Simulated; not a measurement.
# Nudged elastic band run: BBrH4O

Input:

```yaml
crystal:
  periodic: [false, false, false]
  atoms:
    - { symbol: B, position_ang: [-0.081346, -0.345325, -0.125498] }
    - { symbol: H, position_ang: [0.094474, -0.332612, 1.092828] }
    - { symbol: O, position_ang: [0.94647, -0.587131, -0.968513] }
    - { symbol: H, position_ang: [1.799243, -0.718731, -0.513735] }
    - { symbol: H, position_ang: [-1.17775, -0.169414, -0.617292] }
    - { symbol: Br, position_ang: [0.204476, 2.863085, 1.459477] }
    - { symbol: H, position_ang: [0.071834, 1.422929, 1.492032] }
basis:
  gaussian: { orbitals: def2-SVP }
hamiltonian:
  xc: pbe
  dispersion: d4
neb:
  order_check: false
  images: 7
  f_tol: 0.03
  max_iterations: 10
  final_atoms:
    - { symbol: B, position_ang: [0.24730154, 0.55696518, -0.61640935] }
    - { symbol: H, position_ang: [-0.31528741, -0.24943475, 2.87044832] }
    - { symbol: O, position_ang: [1.42244977, -0.00648306, -0.97264121] }
    - { symbol: H, position_ang: [1.31038872, -0.93501202, -1.24960206] }
    - { symbol: H, position_ang: [-0.81724988, -0.02763078, -0.6459239] }
    - { symbol: Br, position_ang: [0.27659811, 2.39196381, -0.03241277] }
    - { symbol: H, position_ang: [-0.26679985, 0.40243261, 2.46583997] }
  initial_path:
    images:
      - { positions_ang: [[-0.081346, -0.345325, -0.125498], [0.094474, -0.332612, 1.092828], [0.94647, -0.587131, -0.968513], [1.799243, -0.718731, -0.513735], [-1.17775, -0.169414, -0.617292], [0.204476, 2.863085, 1.459477], [0.071834, 1.422929, 1.492032]] }
      - { positions_ang: [[-0.06145893, -0.25926777, -0.09333647], [0.07087592, -0.24616551, 1.20539121], [1.01445912, -0.44374575, -0.90219878], [1.72778156, -0.78113243, -0.59772014], [-1.14156522, -0.1274552, -0.61062271], [0.1820583, 2.70311568, 1.27468929], [0.06525024, 1.28745198, 1.5430966]] }
      - { positions_ang: [[-0.04157187, -0.17321055, -0.06117494], [0.04727784, -0.15971902, 1.31795443], [1.08244825, -0.3003605, -0.83588456], [1.65632012, -0.84353385, -0.68170528], [-1.10538044, -0.08549641, -0.60395342], [0.1596406, 2.54314636, 1.08990157], [0.05866649, 1.15197496, 1.59416121]] }
      - { positions_ang: [[-0.0216848, -0.08715332, -0.02901341], [0.02367976, -0.07327253, 1.43051764], [1.15043737, -0.15697525, -0.76957034], [1.58485868, -0.90593528, -0.76569042], [-1.06919566, -0.04353761, -0.59728414], [0.1372229, 2.38317704, 0.90511386], [0.05208273, 1.01649794, 1.64522581]] }
      - { positions_ang: [[-0.00179773, -0.00109609, 0.00314812], [8.168e-05, 0.01317396, 1.54308086], [1.21842649, -0.01359, -0.70325612], [1.51339724, -0.9683367, -0.84967556], [-1.03301088, -0.00157882, -0.59061485], [0.11480521, 2.22320772, 0.72032614], [0.04549898, 0.88102092, 1.69629042]] }
      - { positions_ang: [[0.06047709, 0.13841923, -0.15174125], [-0.07876059, -0.05247822, 1.87492272], [1.26943231, -0.01181326, -0.7706024], [1.46264511, -0.96000553, -0.94965718], [-0.97907063, -0.00809181, -0.60444211], [0.15525343, 2.26539674, 0.53214141], [-0.03257573, 0.76137385, 1.88867781]] }
      - { positions_ang: [[0.1227519, 0.27793454, -0.30663062], [-0.15760286, -0.1181304, 2.20676459], [1.32043813, -0.01003653, -0.83794867], [1.41189298, -0.95167436, -1.04963881], [-0.92513038, -0.0146048, -0.61826938], [0.19570166, 2.30758577, 0.34395668], [-0.11065044, 0.64172677, 2.08106519]] }
      - { positions_ang: [[0.18502672, 0.41744986, -0.46151998], [-0.23644513, -0.18378257, 2.53860646], [1.37144395, -0.0082598, -0.90529494], [1.36114085, -0.94334319, -1.14962043], [-0.87119013, -0.02111779, -0.63209664], [0.23614988, 2.34977479, 0.15577196], [-0.18872514, 0.52207969, 2.27345258]] }
      - { positions_ang: [[0.24730154, 0.55696518, -0.61640935], [-0.31528741, -0.24943475, 2.87044832], [1.42244977, -0.00648306, -0.97264121], [1.31038872, -0.93501202, -1.24960206], [-0.81724988, -0.02763078, -0.6459239], [0.27659811, 2.39196381, -0.03241277], [-0.26679985, 0.40243261, 2.46583997]] }
```

Command:

```bash
$ dft run input.yaml --threads 1 --pin off --max-ram 2048MiB --backend cpu --events-out ev --progress --plain --runs-dir out
```

Output, in part (warnings, iteration lines):

```
NEB end point (image 0): max|allowed force component| = 1.993e-2 eV/Å (the criterion of neb.relax_end_points is 1.000e-2)
NEB end point (image 8): max|allowed force component| = 2.091e-2 eV/Å (the criterion of neb.relax_end_points is 1.000e-2)
NEB iter   1: max|band force component| = 1.196e1 eV/Å  barrier→ = 1.8184 eV  barrier← = 2.4960 eV  Δτ_max = 0.2000 Å  (222 SCF iters)
NEB iter   2: max|band force component| = 2.185e0 eV/Å  barrier→ = 0.8477 eV  barrier← = 1.5253 eV  Δτ_max = 0.2000 Å  (225 SCF iters)
NEB iter   3: max|band force component| = 1.323e0 eV/Å  barrier→ = 0.8154 eV  barrier← = 1.4930 eV  Δτ_max = 0.1882 Å  (214 SCF iters)
NEB iter   4: max|band force component| = 1.402e0 eV/Å  barrier→ = 0.7589 eV  barrier← = 1.4364 eV  Δτ_max = 0.0934 Å  (209 SCF iters)
NEB iter   5: max|band force component| = 5.735e-1 eV/Å  barrier→ = 0.7167 eV  barrier← = 1.3943 eV  Δτ_max = 0.0597 Å  (192 SCF iters)
NEB iter   6: max|band force component| = 6.483e-1 eV/Å  barrier→ = 0.7125 eV  barrier← = 1.3901 eV  Δτ_max = 0.0300 Å  (194 SCF iters)
NEB iter   7: max|band force component| = 4.965e-1 eV/Å  barrier→ = 0.7041 eV  barrier← = 1.3817 eV  CI = image 3  Δτ_max = 0.0299 Å  (195 SCF iters)
NEB iter   8: max|band force component| = 3.055e-1 eV/Å  barrier→ = 0.7219 eV  barrier← = 1.3995 eV  CI = image 3  Δτ_max = 0.0593 Å  (194 SCF iters)
NEB iter   9: max|band force component| = 3.033e-1 eV/Å  barrier→ = 0.7485 eV  barrier← = 1.4260 eV  CI = image 3  Δτ_max = 0.1161 Å  (194 SCF iters)
NEB iter  10: max|band force component| = 1.855e-1 eV/Å  barrier→ = 0.7531 eV  barrier← = 1.4307 eV  CI = image 3  Δτ_max = 0.0342 Å  (189 SCF iters)
Error: NEB band did not converge after 10 iterations: max|band force component| = 1.86e-1 eV/Å (threshold 3.0e-2); raise `neb.max_iterations` in a new run, which can start from the last band evaluated (`neb.initial_path`, with `crystal.atoms` and `neb.final_atoms` set to its first and last images), …
```

The run ended unconverged. The band didn't meet its force threshold, so its energies are provisional: the largest band force was still 0.19 eV/Å, and over the last iterations the top moved between 0.72 and 0.75 eV. The orbitals stay closed-shell, which can raise the energy where a bond breaks towards radicals; this wasn't checked here.

Final band (atoms are numbered from 1 in the order of the input):

| image | path coordinate (Å) | energy (eV) | B1–H2 (Å) | Br6–H7 (Å) | B1–Br6 (Å) |
| --- | --- | --- | --- | --- | --- |
| 0 | 0.00 | 0.00 | 1.23 | 1.45 | 3.59 |
| 1 | 0.53 | 0.02 | 1.23 | 1.45 | 3.20 |
| 2 | 1.05 | 0.35 | 1.25 | 1.49 | 2.78 |
| 3 | 1.58 | 0.75 | 1.28 | 1.56 | 2.57 |
| 4 | 2.20 | 0.32 | 1.57 | 1.97 | 2.15 |
| 5 | 2.81 | -0.38 | 2.13 | 2.45 | 1.96 |
| 6 | 3.42 | -0.63 | 2.70 | 2.93 | 1.93 |
| 7 | 4.04 | -0.67 | 3.27 | 3.27 | 1.93 |
| 8 | 4.65 | -0.68 | 3.62 | 3.24 | 1.93 |

Time of the run: 120 s on 1 thread of Arm Neoverse V2 (shared host), peak memory 0.11 GiB.
